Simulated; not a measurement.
Exchange energies: the exact (Fock) value of the Kohn-Sham orbitals and density-functional approximations, as 100 (|E| - |E exact|)/|E exact|, negative where the magnitude is too small. Species: Rf2+ [Rn] 5f14 7s2; Ni25+ [He] 2s1; Ag [Kr] 4d10 5s1. All-electron calculation, non-relativistic Kohn-Sham, exchange-only PBE, spin-polarised, spherical densities, point nucleus. Program: a radial shooting solver on a logarithmic mesh with Libxc functionals. Every spin shell is full or empty, so the densities are truly spherical. Functionals are evaluated on that one density, not self-consistently.

functional           Rf2+     Ni25+        Ag
exact (hartree)  -527.392  -19.8307  -143.808
LDA                 -3.35    -13.18     -4.92
PBEsol              -1.59     -5.61     -2.26
RPBE                -0.21     +0.17     -0.17
AM05                -3.19    -10.32     -4.58
G96                 +0.50     -0.17     +0.39
EV93                -0.54     +4.10     -0.21
APBE                +0.22     +0.16     +0.38
TPSS                -0.47     +0.34     -0.21
r2SCAN              -0.22     -0.30     -0.05
Tao-Mo              -0.80     +0.43     -0.74

Time and hardware: 3 timed runs behind this took 0.07 to 0.35 s of wall time each, on one thread (processor not recorded).
